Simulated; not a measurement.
Geometry optimisation, DFT PBE, scalar-relativistic, plane waves, PAW.

The input (input.yaml):

```yaml
crystal:
  lattice:
    - [5.048742, 0.0, 0.0]
    - [0.0, 10.097485, 0.0]
    - [0.0, 0.0, 18.800934]
  atoms:
    - { symbol: H, position: [0.42778688, 0.0, 0.05318885] }
    - { symbol: H, position: [0.07221316, 0.0, 0.05318885] }
    - { symbol: H, position: [0.92778692, 0.0, 0.05318885] }
    - { symbol: H, position: [0.5722132, 0.0, 0.05318885] }
    - { symbol: H, position: [0.42778688, 0.25, 0.05318885] }
    - { symbol: H, position: [0.07221316, 0.25, 0.05318885] }
    - { symbol: H, position: [0.92778692, 0.25, 0.05318885] }
    - { symbol: H, position: [0.5722132, 0.25, 0.05318885] }
    - { symbol: H, position: [0.42778688, 0.49999999, 0.05318885] }
    - { symbol: H, position: [0.07221316, 0.49999999, 0.05318885] }
    - { symbol: H, position: [0.92778692, 0.49999999, 0.05318885] }
    - { symbol: H, position: [0.5722132, 0.49999999, 0.05318885] }
    - { symbol: H, position: [0.42778688, 0.74999999, 0.05318885] }
    - { symbol: H, position: [0.07221316, 0.74999999, 0.05318885] }
    - { symbol: H, position: [0.92778692, 0.74999999, 0.05318885] }
    - { symbol: H, position: [0.5722132, 0.74999999, 0.05318885] }
    - { symbol: C, position: [0.25000002, 0.0, 0.08694781] }
    - { symbol: C, position: [0.75000006, 0.0, 0.08694781] }
    - { symbol: C, position: [0.25000002, 0.25, 0.08694781] }
    - { symbol: C, position: [0.75000006, 0.25, 0.08694781] }
    - { symbol: C, position: [0.25000002, 0.49999999, 0.08694781] }
    - { symbol: C, position: [0.75000006, 0.49999999, 0.08694781] }
    - { symbol: C, position: [0.25000002, 0.74999999, 0.08694781] }
    - { symbol: C, position: [0.75000006, 0.74999999, 0.08694781] }
    - { symbol: C, position: [0.25000002, 0.125, 0.13441885] }
    - { symbol: C, position: [0.75000006, 0.125, 0.13441885] }
    - { symbol: C, position: [0.25000002, 0.37499999, 0.13441885] }
    - { symbol: C, position: [0.75000006, 0.37499999, 0.13441885] }
    - { symbol: C, position: [0.25000002, 0.62499999, 0.13441885] }
    - { symbol: C, position: [0.75000006, 0.62499999, 0.13441885] }
    - { symbol: C, position: [0.25000002, 0.87499999, 0.13441885] }
    - { symbol: C, position: [0.75000006, 0.87499999, 0.13441885] }
    - { symbol: C, position: [0.0, 0.125, 0.1818899] }
    - { symbol: C, position: [0.50000004, 0.125, 0.1818899] }
    - { symbol: C, position: [0.0, 0.37499999, 0.1818899] }
    - { symbol: C, position: [0.50000004, 0.37499999, 0.1818899] }
    - { symbol: C, position: [0.0, 0.62499999, 0.1818899] }
    - { symbol: C, position: [0.50000004, 0.62499999, 0.1818899] }
    - { symbol: C, position: [0.0, 0.87499999, 0.1818899] }
    - { symbol: C, position: [0.50000004, 0.87499999, 0.1818899] }
    - { symbol: C, position: [0.0, 0.0, 0.22936095] }
    - { symbol: C, position: [0.50000004, 0.0, 0.22936095] }
    - { symbol: C, position: [0.0, 0.25, 0.22936095] }
    - { symbol: C, position: [0.50000004, 0.25, 0.22936095] }
    - { symbol: C, position: [0.0, 0.49999999, 0.22936095] }
    - { symbol: C, position: [0.50000004, 0.49999999, 0.22936095] }
    - { symbol: C, position: [0.0, 0.74999999, 0.22936095] }
    - { symbol: C, position: [0.50000004, 0.74999999, 0.22936095] }
    - { symbol: C, position: [0.25000002, 0.04845344, 0.27151311] }
    - { symbol: C, position: [0.75000006, 0.04845344, 0.27151311] }
    - { symbol: C, position: [0.25000002, 0.20154655, 0.27151311] }
    - { symbol: C, position: [0.75000006, 0.20154655, 0.27151311] }
    - { symbol: C, position: [0.25000002, 0.54845344, 0.27151311] }
    - { symbol: C, position: [0.75000006, 0.54845344, 0.27151311] }
    - { symbol: C, position: [0.25000002, 0.70154654, 0.27151311] }
    - { symbol: C, position: [0.75000006, 0.70154654, 0.27151311] }
    - { symbol: Cl, position: [0.75000006, -0.01409447, 0.36173386] }
    - { symbol: Cl, position: [0.25000002, 0.26409446, 0.36173386] }
    - { symbol: Cl, position: [0.75000006, 0.26409446, 0.36173386] }
    - { symbol: Cl, position: [0.25000002, 0.48590552, 0.36173386] }
    - { symbol: Cl, position: [0.75000006, 0.48590552, 0.36173386] }
    - { symbol: Cl, position: [0.25000002, 0.76409446, 0.36173386] }
    - { symbol: Cl, position: [0.75000006, 0.76409446, 0.36173386] }
    - { symbol: F, position: [0.0, 0.26409446, 0.41705026], spin: 1.0 }
    - { symbol: F, position: [0.08333334, 0.00469816, 0.34524531] }
magnetization:
  spin_polarized: true
basis:
  ecutwfc: 420.0
kpoints:
  mp_grid: { grid: [2, 1, 1] }
hamiltonian:
  xc: pbe
  pseudopotentials: { kind: paw, paw: { folder: soft_1 } }
scf:
  occupations: { method: gaussian, width: 0.05 }
  lower_state_search: "off"
relax:
  f_tol: 0.03
  max_steps: 60
  adjacent_minimum: "off"
  constraints:
    - { sites: [0, 1, 2, 3, 4, 5, 6, 7, 8, 9, 10, 11, 12, 13, 14, 15, 16, 17, 18, 19, 20, 21, 22, 23, 24, 25, 26, 27, 28, 29, 30, 31] }
```

Launched with:

```bash
$ dft run input.yaml --threads 4 --pin off --max-ram 10240MiB --backend cpu --events-out ev --progress --plain --runs-dir out
```

Task: Where does it end, and by what steps?

Result: The forces met the threshold. Limits of this set-up: coarse k mesh, thin slab, slab without dipole correction, no dispersion correction for a molecule that may bind weakly, a typed lattice constant that wasn't relaxed here. After 17 steps the energy has fallen by 18.357 eV; F64 moved furthest, 1.57 Å. The start is strongly strained (largest force component 18 eV/Å), so its close contacts needn't be bonds. Parted: Cl57–F65 (1.72 → 2.60 Å), Cl58–Cl60 (2.24 → 2.77 Å), Cl58–F64 (1.64 → 3.04 Å).

| step | energy less start (eV) | largest force component (eV/Å) | accepted |
| --- | --- | --- | --- |
| 0 | 0.0000 | 17.994 | yes |
| 1 | -8.8234 | 11.894 | yes |
| 2 | -13.0688 | 6.607 | yes |
| 3 | -15.6068 | 3.106 | yes |
| 4 | -16.5164 | 2.036 | yes |
| 5 | -17.1735 | 0.712 | yes |
| 6 | -17.4481 | 0.733 | yes |
| 7 | -17.7393 | 0.903 | yes |
| 8 | -18.0038 | 0.582 | yes |
| 9 | -18.1088 | 0.395 | yes |
| 10 | -18.1976 | 0.404 | yes |
| 11 | -18.2829 | 0.292 | yes |
| 12 | -18.3337 | 0.193 | yes |
| 13 | -18.3473 | 0.243 | yes |
| 14 | -18.3535 | 0.076 | yes |
| 15 | -18.3556 | 0.061 | yes |
| 16 | -18.3562 | 0.046 | yes |
| 17 | -18.3570 | 0.028 | yes |

```xyz
65
Lattice="5.0487 0.0000 0.0000 0.0000 10.0975 0.0000 0.0000 0.0000 18.8009" Properties=species:S:1:pos:R:3
H 2.160 0.000 1.000
H 0.365 0.000 1.000
H 4.684 0.000 1.000
H 2.889 0.000 1.000
H 2.160 2.524 1.000
H 0.365 2.524 1.000
H 4.684 2.524 1.000
H 2.889 2.524 1.000
H 2.160 5.049 1.000
H 0.365 5.049 1.000
H 4.684 5.049 1.000
H 2.889 5.049 1.000
H 2.160 7.573 1.000
H 0.365 7.573 1.000
H 4.684 7.573 1.000
H 2.889 7.573 1.000
C 1.262 0.000 1.635
C 3.787 0.000 1.635
C 1.262 2.524 1.635
C 3.787 2.524 1.635
C 1.262 5.049 1.635
C 3.787 5.049 1.635
C 1.262 7.573 1.635
C 3.787 7.573 1.635
C 1.262 1.262 2.527
C 3.787 1.262 2.527
C 1.262 3.787 2.527
C 3.787 3.787 2.527
C 1.262 6.311 2.527
C 3.787 6.311 2.527
C 1.262 8.835 2.527
C 3.787 8.835 2.527
C 0.000 1.266 3.358
C 2.527 1.265 3.355
C 0.003 3.783 3.495
C 2.522 3.782 3.492
C 0.004 6.313 3.359
C 2.519 6.313 3.359
C -0.008 8.830 3.489
C 2.533 8.830 3.490
C -0.002 0.070 4.295
C 2.527 0.070 4.296
C -0.015 2.444 4.371
C 2.539 2.442 4.360
C 0.011 5.122 4.300
C 2.511 5.121 4.300
C -0.009 7.489 4.356
C 2.533 7.489 4.357
C 1.261 0.457 5.090
C 3.786 0.409 5.097
C 1.272 2.070 5.133
C 3.786 1.993 5.197
C 1.261 5.516 5.175
C 3.784 5.420 5.048
C 1.262 7.171 5.131
C 3.786 7.014 5.213
Cl 3.772 -0.491 6.589
Cl 1.344 2.441 6.873
Cl 3.892 2.092 7.319
Cl 1.261 5.206 6.901
Cl 3.790 4.369 6.410
Cl 1.261 7.890 6.703
Cl 3.788 7.034 7.039
F -0.612 2.130 9.183
F 1.241 0.115 6.384
```

Whether the end is a true minimum wasn't checked by a vibrational analysis.

Run time: 17 min on 4 threads of AMD EPYC (Zen 3), with other jobs on the host, peak memory 3 GiB.
